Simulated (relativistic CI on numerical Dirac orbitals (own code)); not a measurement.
# Ds XXXVI: q coefficients and field-shift factors

Calculated at this level of theory: Dirac-Coulomb-Breit CI, orbitals from a KLI potential per configuration, derivatives by finite differences, unscaled Slater integrals, QED left out (own radial code, finite nucleus).

Configurations in the expansion (outside the closed core [Kr] 4d10 4f14): 5s2 5p6 5d7, 5s2 5p6 5d6 5f, 5s2 5p5 5d8, 5s2 5p4 5d9, 5s2 5p6 5d6 6s, 5s 5p6 5d8, 5s2 5p6 5d5 6s2, 5p6 5d9. Levels of other configurations are missing.

With x = (α/α₀)² − 1 an excitation energy changes as ω = ω₀ + qx; K = 2q/ω₀ is the relative enhancement. Terms are leading LS components, so labels can repeat. The field-shift factor is F = δν/δ⟨r²⟩ for the transition from the lowest level.

Lowest level 5s2 5p6 5d7 4F_9/2.

```csv
Level,ω₀ (cm⁻¹),q (cm⁻¹),K,F (GHz/fm²)
5s2 5p6 5d7 2P_3/2,29038,764.2,0.0526,-0.434
5s2 5p6 5d7 2D_5/2,49021,3894,0.159,3.85
5s2 5p6 5d7 4F_7/2,263170,278700,2.12,95.6
5s2 5p6 5d7 4F_9/2,282987,276200,1.95,96
5s2 5p6 5d7 4P_3/2,286494,278800,1.95,99.8
5s2 5p6 5d7 4P_5/2,293412,280900,1.91,100
5s2 5p6 5d7 2P_1/2,295678,279000,1.89,93.4
5s2 5p6 5d7 2H_11/2,307586,276300,1.8,98.9
5s2 5p6 5d7 2F_7/2,322422,279500,1.73,102
5s2 5p6 5d7 2F_5/2,329998,275200,1.67,103
5s2 5p6 5d7 2D_3/2,376084,278800,1.48,105
5s2 5p6 5d7 4F_5/2,545551,555800,2.04,191
5s2 5p6 5d7 4P_3/2,555264,557800,2.01,191
```

At this charge energies of transitions that change n are usually good to better than 1 %, and those within a shell (Δn = 0) to a few per cent. Terms inside the open d or f shell come out 10 to 20 % too wide with unscaled integrals.
